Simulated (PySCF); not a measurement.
PySCF input (CCSD(T)/cc-pVDZ):

```python
from pyscf import gto, scf, mp, cc as ccmod

mol = gto.M(
    atom='''
    P     1.05371992   -0.04559710    0.53336622
    P    -0.95159722    0.07206098   -0.38132630
    H     1.62055299    0.60298414   -0.59471627
    H     1.23148554   -1.35161609    0.00682918
    H    -1.85932400   -0.71480818    0.33747934
    H    -1.44211500    1.38116975   -0.30757635
    H    -1.08243994   -0.31468783   -1.72261470
    ''',
    basis='cc-pvdz',
    charge=1,
    spin=0,
    verbose=4,
)

mf = scf.RHF(mol)
mf.conv_tol = 1e-10
mf.max_cycle = 100
mf.kernel()
mp2 = mp.MP2(mf, frozen=10).run()
cc = ccmod.CCSD(mf, frozen=10)
cc.max_cycle = 100
cc.kernel()
et = cc.ccsd_t()
print(f'E(CCSD(T)) = {cc.e_tot + et:.9f}')
```

Output:

```
PySCF version 2.14.0

[INPUT] verbose = 4
[INPUT] num. atoms = 7
[INPUT] num. electrons = 34
[INPUT] charge = 1
[INPUT] spin (= nelec alpha-beta = 2S) = 0
[INPUT] symmetry False subgroup None
[INPUT] Mole.unit = angstrom
[INPUT] Symbol           X                Y                Z      unit          X                Y                Z       unit  Magmom
[INPUT]  1 P      1.053719920000  -0.045597100000   0.533366220000 AA    1.991242060799  -0.086166031074   1.007916079895 Bohr   0.0
[INPUT]  2 P     -0.951597220000   0.072060980000  -0.381326300000 AA   -1.798258126697   0.136175516468  -0.720602271094 Bohr   0.0
[INPUT]  3 H      1.620552990000   0.602984140000  -0.594716270000 AA    3.062401321445   1.139474882056  -1.123850872123 Bohr   0.0
[INPUT]  4 H      1.231485540000  -1.351616090000   0.006829180000 AA    2.327170396962  -2.554184235655   0.012905279855 Bohr   0.0
[INPUT]  5 H     -1.859324000000  -0.714808180000   0.337479340000 AA   -3.513613136831  -1.350791691799   0.637743525299 Bohr   0.0
[INPUT]  6 H     -1.442115000000   1.381169750000  -0.307576350000 AA   -2.725202390127   2.610032559034  -0.581235063893 Bohr   0.0
[INPUT]  7 H     -1.082439940000  -0.314687830000  -1.722614700000 AA   -2.045515032891  -0.594673813434  -3.255270001150 Bohr   0.0

nuclear repulsion = 97.9185197405215
number of shells = 25
number of NR pGTOs = 117
number of NR cGTOs = 61
basis = cc-pvdz
ecp = {}

******** <class 'pyscf.scf.hf.RHF'> ********
method = RHF
initial guess = minao
damping factor = 0
level_shift factor = 0
DIIS = <class 'pyscf.scf.diis.CDIIS'>
diis_start_cycle = 1
diis_space = 8
diis_damp = 0
SCF conv_tol = 1e-10
SCF conv_tol_grad = None
SCF max_cycles = 100
direct_scf = True
direct_scf_tol = 1e-13
Set gradient conv threshold to 1e-05
Initial guess from minao.
init E= -684.258984096539
  HOMO = -0.306338428855814  LUMO = 0.0372937481636457  gap/eV = 9.35071
cycle= 1 E= -684.058900496798  delta_E=  0.2  |g|= 0.367  |ddm|=  1.9
  HOMO = -0.624577293965315  LUMO = -0.144658113465135  gap/eV = 13.05927
cycle= 2 E= -684.116739295588  delta_E= -0.0578  |g|= 0.113  |ddm|= 0.484
  HOMO = -0.607544141926136  LUMO = -0.0994348435896706  gap/eV = 13.82636
cycle= 3 E= -684.121781505438  delta_E= -0.00504  |g|= 0.0303  |ddm|= 0.12
  HOMO = -0.606291521775157  LUMO = -0.0961013435500604  gap/eV = 13.88298
cycle= 4 E= -684.12236438748  delta_E= -0.000583  |g|= 0.0061  |ddm|= 0.0404
  HOMO = -0.608139782129245  LUMO = -0.0968776343359372  gap/eV = 13.91215
cycle= 5 E= -684.122395856867  delta_E= -3.15e-05  |g|= 0.00141  |ddm|= 0.0126
  HOMO = -0.608045734242172  LUMO = -0.0967492289102334  gap/eV = 13.91309
cycle= 6 E= -684.122397792552  delta_E= -1.94e-06  |g|= 0.000338  |ddm|= 0.00375
  HOMO = -0.608190971663319  LUMO = -0.0967865477783314  gap/eV = 13.91602
cycle= 7 E= -684.122397894792  delta_E= -1.02e-07  |g|= 7.97e-05  |ddm|= 0.000904
  HOMO = -0.608180111269817  LUMO = -0.0967747074658076  gap/eV = 13.91605
cycle= 8 E= -684.122397901037  delta_E= -6.24e-09  |g|= 1.99e-05  |ddm|= 0.000207
  HOMO = -0.608183543410056  LUMO = -0.0967742562052556  gap/eV = 13.91616
cycle= 9 E= -684.122397901427  delta_E= -3.91e-10  |g|= 4.2e-06  |ddm|= 6.06e-05
  HOMO = -0.608183400965559  LUMO = -0.0967739132334917  gap/eV = 13.91616
cycle= 10 E= -684.122397901443  delta_E= -1.63e-11  |g|= 8.9e-07  |ddm|= 1.27e-05
  HOMO = -0.608183483719442  LUMO = -0.0967739663269169  gap/eV = 13.91616
Extra cycle  E= -684.122397901447  delta_E= -3.87e-12  |g|= 3.89e-07  |ddm|= 1.83e-06
converged SCF energy = -684.122397901447

******** <class 'pyscf.mp.mp2.RMP2'> ********
nocc = 7, nmo = 51
frozen orbitals 10
E(RMP2) = -684.368502261803  E_corr = -0.24610436035594
E(SCS-RMP2) = -684.379128137239  E_corr = -0.256730235792133
E_corr(same-spin) = -0.0445326884249949
E_corr(oppo-spin) = -0.201571671930945

******** <class 'pyscf.cc.ccsd.CCSD'> ********
CC2 = 0
CCSD nocc = 7, nmo = 51
frozen orbitals 10
max_cycle = 100
direct = 0
conv_tol = 1e-07
conv_tol_normt = 1e-05
diis_space = 6
diis_start_cycle = 0
diis_start_energy_diff = 1e+09
Init t2, MP2 energy = -684.368502261535  E_corr(MP2) -0.246104360087306
Init E_corr(CCSD) = -0.246104360087416
cycle = 1  E_corr(CCSD) = -0.280558065347837  dE = -0.0344537053  norm(t1,t2) = 0.0521821
cycle = 2  E_corr(CCSD) = -0.289393153342863  dE = -0.008835088  norm(t1,t2) = 0.0180445
cycle = 3  E_corr(CCSD) = -0.293405164536965  dE = -0.00401201119  norm(t1,t2) = 0.00761247
cycle = 4  E_corr(CCSD) = -0.293510181706776  dE = -0.00010501717  norm(t1,t2) = 0.0014672
cycle = 5  E_corr(CCSD) = -0.293406951812895  dE = 0.000103229894  norm(t1,t2) = 0.000618717
cycle = 6  E_corr(CCSD) = -0.293408574657178  dE = -1.62284428e-06  norm(t1,t2) = 0.000178453
cycle = 7  E_corr(CCSD) = -0.293412574582278  dE = -3.9999251e-06  norm(t1,t2) = 5.50234e-05
cycle = 8  E_corr(CCSD) = -0.293412302431685  dE = 2.72150593e-07  norm(t1,t2) = 2.10835e-05
cycle = 9  E_corr(CCSD) = -0.29341214960264  dE = 1.52829045e-07  norm(t1,t2) = 8.30437e-06
cycle = 10  E_corr(CCSD) = -0.293411989666847  dE = 1.59935793e-07  norm(t1,t2) = 2.33919e-06
cycle = 11  E_corr(CCSD) = -0.293411884964184  dE = 1.04702663e-07  norm(t1,t2) = 9.11418e-07
cycle = 12  E_corr(CCSD) = -0.293411855847382  dE = 2.91168018e-08  norm(t1,t2) = 3.10766e-07
CCSD converged
E(CCSD) = -684.4158097572947  E_corr = -0.2934118558473824
CCSD(T) correction = -0.0081255377134899
E(CCSD(T)) = -684.423935295
```
